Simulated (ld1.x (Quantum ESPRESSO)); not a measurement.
PBE TM dataset for Nb, fully relativistic all-electron reference.

ld1.x (Quantum ESPRESSO) 7.5 was run on this input:

```
&input
   title='Nb', zed=41., rel=2, dft='PBE', iswitch=3,
   config='[Kr] 4d3 5s0 5p0', rel_dist='average',
   nld=5, rlderiv=2.20, eminld=-8.0, emaxld=5.0, deld=0.04
 /
 &inputp
   pseudotype=2, tm=.true., lloc=0,
   nlcc=.true., rcore=1.10,
   file_pseudopw='Nb.UPF', file_wfcaegen='ae.wfc', file_wfcncgen='nc.wfc', file_beta='beta', file_chi='chi'
 /
3
4P  2  1   6.00   0.00  1.40  1.40  0.0
4D  3  2   3.00   0.00  2.00  2.00  0.0
4S  1  0   2.00   0.00  1.75  1.75  0.0
 &test
   configts(1)='4s2 4p6 4d3 5s0 5p0'
 /
```

Command:

```bash
ld1.x < Nb.in > Nb.out
```

Output (shortened: banner, matrices, multipoles, cross overlaps and the repeated all-electron block are left out):

```
Program LD1 v.7.5
     --------------------------- All-electron run ----------------------------

     Nb
     dirac relativistic calculation

     atomic number is 41.00
     dft =PBE   lsd =0 sic =0 latt =0  beta=0.20 tr2=1.0E-14
     Exchange-correlation= PBE
                           (   1   4   3   4   0   0   0)
     mesh =1227 r(mesh) = 100.62774 a.u. xmin = -7.00 dx = 0.01250
     1 Ry =  13.60569312 eV, c = 137.03599908

     n l j   nl                  e(Ry)          e(Ha)          e(eV)
     Spin orbit split results
     1 0 0.5 1S 1( 2.00)     -1383.0706      -691.5353    -18817.6336
     2 0 0.5 2S 1( 2.00)      -194.5409       -97.2705     -2646.8645
     2 1 0.5 2P 1( 2.00)      -178.6349       -89.3174     -2430.4513
     2 1 1.5 2P 1( 4.00)      -171.5952       -85.7976     -2334.6713
     3 0 0.5 3S 1( 2.00)       -33.5448       -16.7724      -456.4003
     3 1 0.5 3P 1( 2.00)       -27.5566       -13.7783      -374.9272
     3 1 1.5 3P 1( 4.00)       -26.4163       -13.2082      -359.4127
     4 0 0.5 4S 1( 2.00)        -5.5758        -2.7879       -75.8621
     4 1 0.5 4P 1( 2.00)        -3.9182        -1.9591       -53.3093
     4 1 1.5 4P 1( 4.00)        -3.7617        -1.8808       -51.1802
     3 2 1.5 3D 1( 4.00)       -15.8459        -7.9230      -215.5946
     3 2 2.5 3D 1( 6.00)       -15.6336        -7.8168      -212.7064
     4 2 1.5 4D 1( 1.20)        -1.4125        -0.7062       -19.2176
     4 2 2.5 4D 1( 1.80)        -1.3978        -0.6989       -19.0178
     5 0 0.5 5S 1( 0.00)        -1.2434        -0.6217       -16.9178
     5 1 0.5 5P 1( 0.00)        -0.9107        -0.4554       -12.3913
     5 1 1.5 5P 1( 0.00)        -0.8921        -0.4461       -12.1382
     Averaged results
     1 0     1S 1( 2.00)     -1383.0706      -691.5353    -18817.6336
     2 0     2S 1( 2.00)      -194.5409       -97.2705     -2646.8645
     2 1     2P 1( 6.00)      -173.9417       -86.9709     -2366.5980
     3 0     3S 1( 2.00)       -33.5448       -16.7724      -456.4003
     3 1     3P 1( 6.00)       -26.7964       -13.3982      -364.5842
     4 0     4S 1( 2.00)        -5.5758        -2.7879       -75.8621
     4 1     4P 1( 6.00)        -3.8138        -1.9069       -51.8899
     3 2     3D 1(10.00)       -15.7185        -7.8593      -213.8617
     4 2     4D 1( 3.00)        -1.4037        -0.7018       -19.0977
     5 0     5S 1( 0.00)        -1.2434        -0.6217       -16.9178
     5 1     5P 1( 0.00)        -0.8983        -0.4492       -12.2225

     final scf error:  3.5E-15 reached in  24 iterations

     Etot =   -7638.707214 Ry,   -3819.353607 Ha, -103929.906209 eV

     Ekin =    7907.345387 Ry,    3953.672693 Ha,  107584.914746 eV
     Encl =  -18397.509079 Ry,   -9198.754539 Ha, -250310.862752 eV
     Eh   =    3088.306446 Ry,    1544.153223 Ha,   42018.549769 eV
     Exc  =    -236.849967 Ry,    -118.424984 Ha,   -3222.507973 eV

     normalization and overlap integrals

     s(1S/1S) =  1.000000  <r> =   0.0361  <r2> =    0.0018  r(max) =   0.0235
     s(2S/2S) =  1.000000  <r> =   0.1577  <r2> =    0.0294  r(max) =   0.1335
     s(2P/2P) =  1.000000  <r> =   0.1346  <r2> =    0.0222  r(max) =   0.1040
     s(2P/2P) =  1.000000  <r> =   0.1391  <r2> =    0.0236  r(max) =   0.1080
     s(3S/3S) =  1.000000  <r> =   0.4430  <r2> =    0.2250  r(max) =   0.3961
     s(3P/3P) =  1.000000  <r> =   0.4386  <r2> =    0.2242  r(max) =   0.3815
     s(3P/3P) =  1.000000  <r> =   0.4491  <r2> =    0.2349  r(max) =   0.3912
     s(4S/4S) =  1.000000  <r> =   1.1551  <r2> =    1.5123  r(max) =   1.0371
     s(4P/4P) =  1.000000  <r> =   1.2709  <r2> =    1.8498  r(max) =   1.1040
     s(4P/4P) =  1.000000  <r> =   1.3006  <r2> =    1.9374  r(max) =   1.1319
     s(3D/3D) =  1.000000  <r> =   0.4309  <r2> =    0.2241  r(max) =   0.3325
     s(3D/3D) =  1.000000  <r> =   0.4344  <r2> =    0.2276  r(max) =   0.3367
     s(4D/4D) =  1.000000  <r> =   1.8449  <r2> =    4.0598  r(max) =   1.4354
     s(4D/4D) =  1.000000  <r> =   1.8603  <r2> =    4.1275  r(max) =   1.4534
     s(5S/5S) =  1.000000  <r> =   3.0564  <r2> =   10.4842  r(max) =   2.7154
     s(5P/5P) =  1.000000  <r> =   3.6150  <r2> =   14.6829  r(max) =   3.2347
     s(5P/5P) =  1.000000  <r> =   3.6798  <r2> =   15.2051  r(max) =   3.2754

     ------------------------ End of All-electron run ------------------------

     --------------------- Generating NC pseudopotential ---------------------

      Generating local pot.: lloc=0, matching radius rcloc =   1.7500

      Computing core charge for nlcc:

       r > 1.10 : true rho core
       r < 1.10 : rho core = a sin(br)/r    a=   1.81  b=   2.56

      Integrated core pseudo-charge :   0.91

     Fully relativistic calculation: |psi|^2

     Wfc 4P LC norm =  0.99978200 SC norm =  0.00021768 missing  0.00000032

     Wfc 4P LC norm =  0.99979046 SC norm =  0.00020822 missing  0.00000131

     Wfc 4D LC norm =  0.99989039 SC norm =  0.00010953 missing  0.00000008

     Wfc 4D LC norm =  0.99989205 SC norm =  0.00010071 missing  0.00000725

      Wfc   4P  rcut= 1.400  Using Troullier-Martins method

      Wfc   4P  rcut= 1.400  Using Troullier-Martins method

      Wfc   4D  rcut= 1.987  Using Troullier-Martins method

      Wfc   4D  rcut= 1.987  Using Troullier-Martins method

     ------------------- End of pseudopotential generation -------------------

     Computing logarithmic derivative in   2.20935
     Computing logarithmic derivative in   2.20935
     Computing the partial wave expansion
       no projector for channel:   0
     R is outside the sphere for l=    1 j= 0.50
     R is outside the sphere for l=    1 j= 1.50
     R is outside the sphere for l=    2 j= 1.50
     R is outside the sphere for l=    2 j= 2.50

     ---------------------- Testing the pseudopotential ----------------------

     Nb
     dirac relativistic calculation

     atomic number is 41.00   valence charge is 13.00
     dft =PBE   lsd =0 sic =0 latt =0  beta=0.20 tr2=1.0E-14
     mesh =1227 r(mesh) = 100.62774 xmin = -7.00 dx = 0.01250

     n l  j  nl             e AE (Ry)       e PS (Ry)    De AE-PS (Ry)
     1 0 0.5 4S   1( 2.00)       -5.57576       -5.57576        0.00000
     2 1 0.5 4P   1( 2.00)       -3.91816       -3.91817        0.00000
     2 1 1.5 4P   1( 4.00)       -3.76167       -3.76172        0.00004
     3 2 1.5 4D   1( 1.20)       -1.41246       -1.41246       -0.00001
     3 2 2.5 4D   1( 1.80)       -1.39778       -1.39779        0.00001
     2 0 0.5 5S   1( 0.00)       -1.24343       -1.33759        0.09416  !
     3 1 0.5 5P   1( 0.00)       -0.91074       -0.93419        0.02345  !
     3 1 1.5 5P   1( 0.00)       -0.89214       -0.91934        0.02720  !

     eps = 5.9E-15  iter = 21

     Etot =   -7638.707214 Ry,   -3819.353607 Ha, -103929.906209 eV
     Etotps =  -113.226447 Ry,     -56.613224 Ha,   -1540.524296 eV

     Ekin =      34.547647 Ry,      17.273823 Ha,     470.044680 eV
     Encl =    -208.621929 Ry,    -104.310964 Ha,   -2838.445942 eV
     Ehrt =      77.420852 Ry,      38.710426 Ha,    1053.364360 eV
     Ecxc =     -14.088150 Ry,      -7.044075 Ha,    -191.679050 eV
     (Ecc =      -0.873915 Ry,      -0.436957 Ha,     -11.890219 eV)
     Epseu=      -2.484867 Ry,      -1.242434 Ha,     -33.808343 eV

     ---------------------- End of pseudopotential test ----------------------
```

Generation and configuration tests took about 1.6 s on one core of a shared server CPU.

Transferability test of the new file with ld1.x, input:

```
&input
   title='Nb', zed=41., rel=2, dft='PBE', iswitch=2,
   config='[Kr] 4d3 5s0 5p0', rel_dist='average'
 /
 &test
   file_pseudo='Nb.UPF', nconf=8,
   configts(1)='4s2 4p6 4d3 5s0 5p0',
   configts(2)='4s2 4p6 4d4 5s1 5p0',
   configts(3)='4s2 4p6 4d4 5s0 5p0',
   configts(4)='4s2 4p6 4d2 5s0 5p0',
   configts(5)='4s2 4p6 4d4 5s0 5p1',
   configts(6)='4s2 4p6 4d3 5s1 5p1',
   configts(7)='4s1 4p6 4d4 5s1 5p0',
   configts(8)='4s2 4p6 4d5 5s0 5p0'
 /
```

```bash
ld1.x < Nb.test.in > Nb.test.out
```

Pseudopotential blocks of its output, shortened (energy terms left out):

```
     ---------------------- Testing the pseudopotential ----------------------

     n l  j  nl             e AE (Ry)       e PS (Ry)    De AE-PS (Ry)
     1 0 0.5 4S   1( 2.00)       -5.57576       -5.57576        0.00000
     2 1 0.5 4P   1( 2.00)       -3.91816       -3.91817        0.00000
     2 1 1.5 4P   1( 4.00)       -3.76167       -3.76172        0.00004
     3 2 1.5 4D   1( 1.20)       -1.41246       -1.41246       -0.00001
     3 2 2.5 4D   1( 1.80)       -1.39778       -1.39779        0.00001
     2 0 0.5 5S   1( 0.00)       -1.24343       -1.33759        0.09416  !
     3 1 0.5 5P   1( 0.00)       -0.91074       -0.93419        0.02345  !
     3 1 1.5 5P   1( 0.00)       -0.89214       -0.91934        0.02720  !

     eps = 5.9E-15  iter = 21

     Etot =   -7638.707214 Ry,   -3819.353607 Ha, -103929.906209 eV
     Etotps =  -113.226447 Ry,     -56.613224 Ha,   -1540.524296 eV

     ---------------------- End of pseudopotential test ----------------------

          ---------------------- Testing the pseudopotential ----------------------

     n l  j  nl             e AE (Ry)       e PS (Ry)    De AE-PS (Ry)
     1 0 0.5 4S   1( 2.00)       -4.28981       -4.26430       -0.02551  !
     2 1 0.5 4P   1( 2.00)       -2.64142       -2.61751       -0.02391  !
     2 1 1.5 4P   1( 4.00)       -2.48737       -2.46373       -0.02364  !
     3 2 1.5 4D   1( 1.60)       -0.23039       -0.21197       -0.01842  !
     3 2 2.5 4D   1( 2.40)       -0.21901       -0.20085       -0.01816  !
     2 0 0.5 5S   1( 1.00)       -0.29264       -0.32806        0.03542  !
     3 1 0.5 5P   1( 0.00)       -0.08600       -0.08328       -0.00272
     3 1 1.5 5P   1( 0.00)       -0.07968       -0.07772       -0.00196

     eps = 7.3E-16  iter = 22

     Etot =   -7640.226950 Ry,   -3820.113475 Ha, -103950.583268 eV
     Etotps =  -114.795969 Ry,     -57.397985 Ha,   -1561.878728 eV
     dEtot_ae =      -1.519736 Ry
     dEtot_ps =      -1.569522 Ry,   Delta E=       0.049786 Ry

     ---------------------- End of pseudopotential test ----------------------

          ---------------------- Testing the pseudopotential ----------------------

     n l  j  nl             e AE (Ry)       e PS (Ry)    De AE-PS (Ry)
     1 0 0.5 4S   1( 2.00)       -4.76117       -4.76854        0.00737  !
     2 1 0.5 4P   1( 2.00)       -3.11509       -3.12057        0.00549  !
     2 1 1.5 4P   1( 4.00)       -2.96156       -2.96678        0.00521  !
     3 2 1.5 4D   1( 1.60)       -0.69155       -0.69384        0.00229
     3 2 2.5 4D   1( 2.40)       -0.67928       -0.68158        0.00230
     2 0 0.5 5S   1( 0.00)       -0.69236       -0.75578        0.06342  !
     3 1 0.5 5P   1( 0.00)       -0.43058       -0.44231        0.01173  !
     3 1 1.5 5P   1( 0.00)       -0.41912       -0.43230        0.01318  !

     eps = 3.7E-15  iter = 22

     Etot =   -7639.739078 Ry,   -3819.869539 Ha, -103943.945428 eV
     Etotps =  -114.259726 Ry,     -57.129863 Ha,   -1554.582763 eV
     dEtot_ae =      -1.031864 Ry
     dEtot_ps =      -1.033278 Ry,   Delta E=       0.001415 Ry

     ---------------------- End of pseudopotential test ----------------------

          ---------------------- Testing the pseudopotential ----------------------

     n l  j  nl             e AE (Ry)       e PS (Ry)    De AE-PS (Ry)
     1 0 0.5 4S   1( 2.00)       -6.53443       -6.52339       -0.01104  !
     2 1 0.5 4P   1( 2.00)       -4.85856       -4.84957       -0.00899  !
     2 1 1.5 4P   1( 4.00)       -4.69738       -4.68888       -0.00850  !
     3 2 1.5 4D   1( 0.80)       -2.25870       -2.25414       -0.00456
     3 2 2.5 4D   1( 1.20)       -2.24151       -2.23722       -0.00429
     2 0 0.5 5S   1( 0.00)       -1.87799       -2.01279        0.13479  !
     3 1 0.5 5P   1( 0.00)       -1.47869       -1.51856        0.03987  !
     3 1 1.5 5P   1( 0.00)       -1.45254       -1.50021        0.04768  !

     eps = 5.7E-15  iter = 15

     Etot =   -7636.890238 Ry,   -3818.445119 Ha, -103905.184999 eV
     Etotps =  -111.411612 Ry,     -55.705806 Ha,   -1515.832197 eV
     dEtot_ae =       1.816975 Ry
     dEtot_ps =       1.814836 Ry,   Delta E=       0.002140 Ry

     ---------------------- End of pseudopotential test ----------------------

          ---------------------- Testing the pseudopotential ----------------------

     n l  j  nl             e AE (Ry)       e PS (Ry)    De AE-PS (Ry)
     1 0 0.5 4S   1( 2.00)       -4.38121       -4.37755       -0.00366
     2 1 0.5 4P   1( 2.00)       -2.73359       -2.72873       -0.00486
     2 1 1.5 4P   1( 4.00)       -2.57970       -2.57466       -0.00505  !
     3 2 1.5 4D   1( 1.60)       -0.31395       -0.30769       -0.00626  !
     3 2 2.5 4D   1( 2.40)       -0.30214       -0.29594       -0.00619  !
     2 0 0.5 5S   1( 0.00)       -0.35172       -0.39907        0.04735  !
     3 1 0.5 5P   1( 0.33)       -0.13377       -0.13634        0.00257
     3 1 1.5 5P   1( 0.67)       -0.12657       -0.12986        0.00330

     eps = 1.4E-15  iter = 22

     Etot =   -7640.010151 Ry,   -3820.005076 Ha, -103947.633571 eV
     Etotps =  -114.538210 Ry,     -57.269105 Ha,   -1558.371732 eV
     dEtot_ae =      -1.302937 Ry
     dEtot_ps =      -1.311762 Ry,   Delta E=       0.008825 Ry

     ---------------------- End of pseudopotential test ----------------------

          ---------------------- Testing the pseudopotential ----------------------

     n l  j  nl             e AE (Ry)       e PS (Ry)    De AE-PS (Ry)
     1 0 0.5 4S   1( 2.00)       -4.56440       -4.51407       -0.05033  !
     2 1 0.5 4P   1( 2.00)       -2.90712       -2.86169       -0.04543  !
     2 1 1.5 4P   1( 4.00)       -2.75078       -2.70616       -0.04462  !
     3 2 1.5 4D   1( 1.20)       -0.43381       -0.40060       -0.03321  !
     3 2 2.5 4D   1( 1.80)       -0.42051       -0.38764       -0.03287  !
     2 0 0.5 5S   1( 1.00)       -0.40164       -0.44356        0.04191  !
     3 1 0.5 5P   1( 0.33)       -0.15878       -0.15491       -0.00386
     3 1 1.5 5P   1( 0.67)       -0.14966       -0.14726       -0.00240

     eps = 5.5E-15  iter = 25

     Etot =   -7640.022046 Ry,   -3820.011023 Ha, -103947.795408 eV
     Etotps =  -114.613672 Ry,     -57.306836 Ha,   -1559.398444 eV
     dEtot_ae =      -1.314832 Ry
     dEtot_ps =      -1.387224 Ry,   Delta E=       0.072392 Ry

     ---------------------- End of pseudopotential test ----------------------

          ---------------------- Testing the pseudopotential ----------------------

     n l  j  nl             e AE (Ry)       e PS (Ry)    De AE-PS (Ry)
     1 0 0.5 4S   1( 1.00)       -5.15779       -5.11538       -0.04241  !
     2 1 0.5 4P   1( 2.00)       -3.48243       -3.43369       -0.04874  !
     2 1 1.5 4P   1( 4.00)       -3.32135       -3.27285       -0.04849  !
     3 2 1.5 4D   1( 1.60)       -0.93611       -0.89658       -0.03953  !
     3 2 2.5 4D   1( 2.40)       -0.92089       -0.88172       -0.03916  !
     2 0 0.5 5S   1( 1.00)       -0.79133       -0.85969        0.06836  !
     3 1 0.5 5P   1( 0.00)       -0.49709       -0.49956        0.00246
     3 1 1.5 5P   1( 0.00)       -0.48302       -0.48840        0.00538  !

     eps = 3.4E-15  iter = 17

     Etot =   -7635.522898 Ry,   -3817.761449 Ha, -103886.581384 eV
     Etotps =  -110.124950 Ry,     -55.062475 Ha,   -1498.326278 eV
     dEtot_ae =       3.184316 Ry
     dEtot_ps =       3.101497 Ry,   Delta E=       0.082819 Ry

     ---------------------- End of pseudopotential test ----------------------

          ---------------------- Testing the pseudopotential ----------------------

     n l  j  nl             e AE (Ry)       e PS (Ry)    De AE-PS (Ry)
     1 0 0.5 4S   1( 2.00)       -4.15777       -4.16631        0.00854  !
     2 1 0.5 4P   1( 2.00)       -2.51558       -2.52124        0.00566  !
     2 1 1.5 4P   1( 4.00)       -2.36309       -2.36835        0.00526  !
     3 2 1.5 4D   1( 2.00)       -0.14664       -0.14782        0.00118
     3 2 2.5 4D   1( 3.00)       -0.13660       -0.13783        0.00123
     2 0 0.5 5S   1( 0.00)       -0.25481       -0.29635        0.04155  !
     3 1 0.5 5P   1( 0.00)       -0.06852       -0.07209        0.00357
     3 1 1.5 5P   1( 0.00)       -0.06361       -0.06749        0.00388

     eps = 2.6E-15  iter = 19

     Etot =   -7640.133655 Ry,   -3820.066827 Ha, -103949.313925 eV
     Etotps =  -114.656307 Ry,     -57.328154 Ha,   -1559.978532 eV
     dEtot_ae =      -1.426441 Ry
     dEtot_ps =      -1.429860 Ry,   Delta E=       0.003419 Ry

     ---------------------- End of pseudopotential test ----------------------
```
